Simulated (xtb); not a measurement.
The xtb input:
```
$ xtb mol.xyz --gfn 1 --chrg 1 --uhf 1 --hess --json

# file mol.xyz
10

C      1.21345303     0.27761551     0.17430656
N      0.03751869    -0.26276197    -0.35002414
C     -1.24784022    -0.03678500     0.14650277
H      1.92869828    -0.51779860     0.43796710
H      1.01682614     0.90235343     1.04484140
H      1.75201387     0.86309442    -0.58857406
H      0.12435315    -0.87090672    -1.16013127
H     -1.73453079    -0.98553706     0.42546873
H     -1.90726403     0.36768397    -0.63793418
H     -1.23640431     0.63546126     1.00367526
```

Q: What does this run give for the total energy, harmonic frequencies (imaginary ones negative), partial charges in atom order, zero-point energy?

A: 
```
Item                                                                                                                                                                                 Result
----------------------------------------------  -------------------------------------------------------------------------------------------------------------------------------------------
total energy                                                                                                                                                                  -10.671678 Ha
harmonic frequencies (imaginary ones negative)  -23, 99, 420, 509, 930, 970, 996, 1035, 1205, 1207, 1306, 1340, 1341, 1351, 1352, 1412, 1453, 2913, 2913, 2920, 2927, 3081, 3083, 3425 cm⁻¹
partial charges in atom order                                                                    C1 0.06, N2 -0.13, C3 0.06, H4 0.13, H5 0.10, H6 0.13, H7 0.28, H8 0.13, H9 0.13, H10 0.10
zero-point energy                                                                                                                                                             54.6 kcal/mol
```

The geometry isn't relaxed at GFN1-xTB (gradient norm 0.026 Ha/bohr), and xtb warns of this. The frequencies and zero-point energy are therefore not those of a stationary point, and the small imaginary mode doesn't show a true saddle. The zero-point energy leaves that mode out.
